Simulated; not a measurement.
C₉H₇CuF₆O₂⁺, that is Cu(hfac)(C2Me2) with one electron fewer. Total charge 1; doublet. Geometry PBE-D4/def2-SVP, that of the neutral singlet; atoms count from 1.

```xyz
25

Cu    0.5574    0.4991    0.3846
O     0.5586   -0.3822   -1.3659
C    -0.4090   -1.1108   -1.7447
C    -0.1992   -1.7223   -3.1476
F     0.1186   -0.7591   -4.0345
F    -1.2943   -2.3676   -3.6073
F     0.8189   -2.6094   -3.1113
C    -1.5921   -1.4301   -1.0469
C    -1.8617   -0.9801    0.2624
C    -3.1578   -1.4691    0.9469
F    -3.7949   -0.4415    1.5384
F    -2.8533   -2.3778    1.9001
F    -4.0172   -2.0514    0.0811
O    -1.1535   -0.2299    1.0013
H    -2.3307   -2.0712   -1.5397
C     2.1406    1.6382    0.6519
C     3.2387    1.8460   -0.3045
C     1.4116    1.7103    1.6847
C     0.9080    2.0804    3.0167
H     2.8594    2.2352   -1.2708
H     3.9784    2.5683    0.0993
H     3.7629    0.8941   -0.5245
H     1.5561    2.8540    3.4786
H     0.8804    1.2007    3.6914
H    -0.1258    2.4762    2.9603
```

Single mean-field runs in def2-TZVP are fitted with def2-universal-jkfit.

(1) Estimate the Mulliken populations from the PBE0/def2-TZVP orbitals of the program.

(2) Where does the spin sit?

(3) And the Mayer bond orders between heavy atoms (over 0.3)?

Answers

(1) 
| atom | charge (e) | spin (α − β) | d electrons |
| --- | --- | --- | --- |
| Cu1 | 0.26 | 0.23 | 9.57 |
| O2 | -0.30 | 0.18 | – |
| C3 | 0.37 | -0.08 | – |
| C4 | 0.45 | 0.00 | – |
| F5 | -0.12 | 0.00 | – |
| F6 | -0.13 | 0.00 | – |
| F7 | -0.12 | 0.00 | – |
| C8 | -0.38 | 0.35 | – |
| C9 | 0.38 | -0.08 | – |
| C10 | 0.45 | 0.00 | – |
| F11 | -0.12 | 0.00 | – |
| F12 | -0.12 | 0.00 | – |
| F13 | -0.13 | 0.00 | – |
| O14 | -0.30 | 0.18 | – |
| H15 | 0.23 | -0.01 | – |
| C16 | 0.11 | 0.10 | – |
| C17 | -0.40 | 0.00 | – |
| C18 | 0.12 | 0.11 | – |
| C19 | -0.40 | 0.00 | – |
| H20 | 0.20 | 0.01 | – |
| H21 | 0.20 | 0.00 | – |
| H22 | 0.20 | 0.01 | – |
| H23 | 0.20 | 0.00 | – |
| H24 | 0.20 | 0.01 | – |
| H25 | 0.20 | 0.01 | – |
Mulliken values depend strongly on the basis.

(2) Summed by element: Cu 0.23, O 0.36, C 0.39, F -0.01, H 0.02, of 1 unpaired in all. Largest on single atoms: C8 0.35, Cu1 0.23, O2 0.18.

(3) Cu1–O2 0.55 (1.96 Å); Cu1–O14 0.55 (1.96 Å); Cu1–C16 0.59 (1.97 Å); Cu1–C18 0.58 (1.97 Å); O2–C3 1.50 (1.27 Å); C3–C4 1.00 (1.54 Å); C3–C8 1.25 (1.41 Å); C4–F5 1.17 (1.35 Å); C4–F6 1.15 (1.35 Å); C4–F7 1.16 (1.35 Å); C8–C9 1.24 (1.41 Å); C9–C10 1.00 (1.55 Å); C9–O14 1.50 (1.27 Å); C10–F11 1.17 (1.35 Å); C10–F12 1.16 (1.35 Å); C10–F13 1.15 (1.35 Å); C16–C17 0.96 (1.47 Å); C16–C18 2.11 (1.27 Å); C18–C19 0.96 (1.47 Å).
